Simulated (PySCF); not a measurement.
Molecule: SMILES C/C=C/PCC#N, C₅H₈NP.

Geometry (Å), atoms numbered from 1 in this order:
```xyz
15

C     2.5203    0.7531   -0.1542
C     1.2999    0.2457   -0.8362
C     0.4311   -0.6032   -0.3016
P    -1.0523   -1.1361   -1.2050
C    -2.3220   -0.4830    0.0361
C    -2.3299    0.9481   -0.0262
N    -2.3032    2.0900   -0.0880
H     2.6129    0.3426    0.8487
H     2.4831    1.8400   -0.0902
H     3.4067    0.4887   -0.7302
H     1.1326    0.6140   -1.8406
H     0.5748   -0.9874    0.7031
H    -1.0880   -2.4298   -0.6557
H    -3.3077   -0.8693   -0.2367
H    -2.0628   -0.8054    1.0490
```

Frames of a GFN2-xTB Langevin trajectory at 200 K; GIAO PBE0/pcSseg-1 shieldings in PySCF 2.14.0 with density-fitted response routines, gas phase, non-relativistic; equivalent atoms averaged within each frame.

Referencing at the same level of theory: TMS for ¹³C (186.93 ppm), ¹H (31.72 ppm); ³¹P (318.38 ppm) vs H3PO4; ¹⁵N (267.73 ppm) vs NH3. The references are static minima.

Q: How do the shifts (ppm) fluctuate along the trajectory?

A: 
```csv
time (fs),C2,C3,C6,C1,C5,P4,N7,H11,H12,H13
optimised geometry,160.8,129.5,122.5,25.1,13.2,-97.8,300.7,6.91,6.41,4.07
250,160.6,129.6,118.7,26.0,12.6,-68.3,291.8,6.96,6.47,4.65
425,157.1,132.0,123.1,24.1,13.9,-59.5,301.6,7.19,6.60,4.77
625,162.5,131.7,119.9,23.2,15.4,-83.1,306.2,6.85,6.44,4.84
800,168.8,129.2,120.1,33.8,12.2,-90.2,300.2,7.51,6.73,4.10
1000,168.4,134.6,129.5,25.8,19.2,-109.0,311.8,7.14,6.60,3.76
mean of frames,163.5,131.4,122.3,26.6,14.7,-82.0,302.3,7.13,6.57,4.42
standard deviation,5.0,2.2,4.4,4.2,2.8,19.3,7.4,0.25,0.11,0.47
```

5 frames give an uncertainty of the mean of about the standard deviation over 2.2 at best, since frames this close in time may not be independent; classical motion lacks zero-point vibration, and the reference would need the same averaging.

Cost: 6 timed runs behind this (PBE0/pcSseg-1 NMR shielding; inputs of 15 atoms) needed 19 to 58 s of wall time each (median 20 s), on one thread of Intel Xeon Platinum 8488C (where recorded). Some hosts were shared with other jobs.
